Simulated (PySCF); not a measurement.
PySCF input (CCSD(T)/cc-pVDZ):

```python
from pyscf import gto, scf, mp, cc as ccmod

mol = gto.M(
    atom='''
    P    -0.00000000    0.00000000    0.00000000
    H     0.00762312   -0.00624782    1.47869591
    H    -0.00762312    0.00624782   -1.47869591
    H     1.42511328    0.00614516   -0.00732092
    H    -0.71785160    1.23111699    0.00890249
    H    -0.70726169   -1.23726215   -0.00158157
    ''',
    basis='cc-pvdz',
    charge=0,
    spin=0,
    verbose=4,
)

mf = scf.RHF(mol)
mf.conv_tol = 1e-10
mf.max_cycle = 100
mf.kernel()
mp2 = mp.MP2(mf, frozen=5).run()
cc = ccmod.CCSD(mf, frozen=5)
cc.max_cycle = 100
cc.kernel()
et = cc.ccsd_t()
print(f'E(CCSD(T)) = {cc.e_tot + et:.9f}')
```

End of the output:

```
Extra cycle  E= -343.523127992941  delta_E= 1.42e-12  |g|= 5.16e-08  |ddm|= 7.53e-07
converged SCF energy = -343.523127992941

******** <class 'pyscf.mp.mp2.RMP2'> ********
nocc = 5, nmo = 38
frozen orbitals 5
E(RMP2) = -343.686752588661  E_corr = -0.163624595719365
E(SCS-RMP2) = -343.699799115414  E_corr = -0.176671122472777
E_corr(same-spin) = -0.0227058373736084
E_corr(oppo-spin) = -0.140918758345757

******** <class 'pyscf.cc.ccsd.CCSD'> ********
CC2 = 0
CCSD nocc = 5, nmo = 38
frozen orbitals 5
max_cycle = 100
direct = 0
conv_tol = 1e-07
conv_tol_normt = 1e-05
diis_space = 6
diis_start_cycle = 0
diis_start_energy_diff = 1e+09
Init t2, MP2 energy = -343.686752588595  E_corr(MP2) -0.163624595654077
Init E_corr(CCSD) = -0.16362459565408
cycle = 1  E_corr(CCSD) = -0.190680970903854  dE = -0.0270563752  norm(t1,t2) = 0.0424067
cycle = 2  E_corr(CCSD) = -0.197163307493594  dE = -0.00648233659  norm(t1,t2) = 0.0146687
cycle = 3  E_corr(CCSD) = -0.200154578753338  dE = -0.00299127126  norm(t1,t2) = 0.00618013
cycle = 4  E_corr(CCSD) = -0.2001123431688  dE = 4.22355845e-05  norm(t1,t2) = 0.00134831
cycle = 5  E_corr(CCSD) = -0.200062142877612  dE = 5.02002912e-05  norm(t1,t2) = 0.000459272
cycle = 6  E_corr(CCSD) = -0.200080584244139  dE = -1.84413665e-05  norm(t1,t2) = 0.000177905
cycle = 7  E_corr(CCSD) = -0.200079146533872  dE = 1.43771027e-06  norm(t1,t2) = 4.81218e-05
cycle = 8  E_corr(CCSD) = -0.200079405045559  dE = -2.58511688e-07  norm(t1,t2) = 1.13553e-05
cycle = 9  E_corr(CCSD) = -0.200079502938282  dE = -9.7892723e-08  norm(t1,t2) = 3.11369e-06
CCSD converged
E(CCSD) = -343.7232074958796  E_corr = -0.2000795029382825
CCSD(T) correction = -0.00398158040812788
E(CCSD(T)) = -343.727189076
```
